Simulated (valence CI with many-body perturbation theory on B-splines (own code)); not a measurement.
Og⁴⁷⁺: one-electron terms

Level of theory: relativistic CI+MBPT: three valence electrons over a frozen Dirac-Fock core [Xe] 4f14, a basis of 9 s, 9 p, 10 d, 8 f, 5 g, 3 h, 1 i functions for each j, with the one-electron correlation potential Σ1 (screened to all orders), the two-electron term Σ2, the three-electron term Σ3, Breit, model QED; selected single and double excitations, second order for the rest (own B-spline code, finite nucleus).

The last digits are not significant, and no measured levels were compared; by estimate large intervals hold to a few tenths of a per cent, small ones and those within an open d or f shell to about a per cent. The list stops below the first excitations out of the core. Only levels of the ground parity were solved; by the run's estimate the other parity begins above the list, which can be wrong where configurations are misplaced. The start configuration was taken from a lighter ion of the sequence.

These are the spectroscopic orbitals of the CI (the correlating ones are not listed), shaped by the core and the other valence electrons. h is the expectation value of the core's Dirac-Fock operator, without the valence repulsion; Σ1 is computed up to l = 3 at one energy for each symmetry, that of its lowest orbital but kept below the first core excitation, so for empty shells it is not the orbital's own correlation shift; Breit and QED include the response of the core.

```csv
Orbital,h (hartree),Σ1 (cm⁻¹),Breit (cm⁻¹),QED (cm⁻¹),⟨r⟩ (bohr)
6s1/2,-59.753,-17641,14383,9330,0.6459
7s1/2,-39.993,-7262,7701,5075,0.9625
8s1/2,-28.711,-3902,4556,3074,1.341
6p1/2,-57.363,-18942,21570,2238,0.6557
7p1/2,-38.656,-7961,11841,1249,0.9780
8p1/2,-27.884,-4296,6924,766,1.363
6p3/2,-50.983,-11520,7847,2333,0.7422
7p3/2,-35.105,-5502,4523,1359,1.079
8p3/2,-25.692,-3154,3452,854,1.481
5d3/2,-74.684,-23504,15498,-1179,0.4623
6d3/2,-47.282,-11856,7404,-404,0.7592
7d3/2,-32.962,-6081,4268,-217,1.112
5d5/2,-72.543,-20671,9721,-302,0.4782
6d5/2,-46.214,-11790,4848,-15.4,0.7781
7d5/2,-32.346,-6089,2912,2.5,1.134
5f5/2,-63.614,-41735,4970,-1483,0.4832
6f5/2,-41.84,-12849,2700,-643,0.8010
5f7/2,-63.012,-34684,2055,-1028,0.4897
6f7/2,-41.519,-12180,1213,-428,0.8082
5g7/2,-54.381,,169,-874,0.4794
5g9/2,-54.257,,-1334,-729,0.4820
```

Among the shells of the start configuration 5d3, Σ1 is largest in size for 5d3/2, where it is 0.14 % of h.

Lowest root of each symmetry, sizes in configuration state functions:

```csv
J,Parity,Roots,Reference,Variational,Second order,Change by selected CI (cm⁻¹),Change by second order (cm⁻¹)
1/2,even,2,37,3198,9841,-2229,-2
3/2,even,5,67,6213,17664,-2619,-2
5/2,even,5,81,7591,21389,-1721,-1
7/2,even,3,77,7245,24288,-2277,-3
9/2,even,3,66,6582,23612,-2329,-3
11/2,even,1,44,4425,21487,-2362,-4
```

Run time: the calculation behind this took 74 s on one thread of AMD EPYC 7R43 (Zen 3). The host was shared with other jobs, which can slow a run.
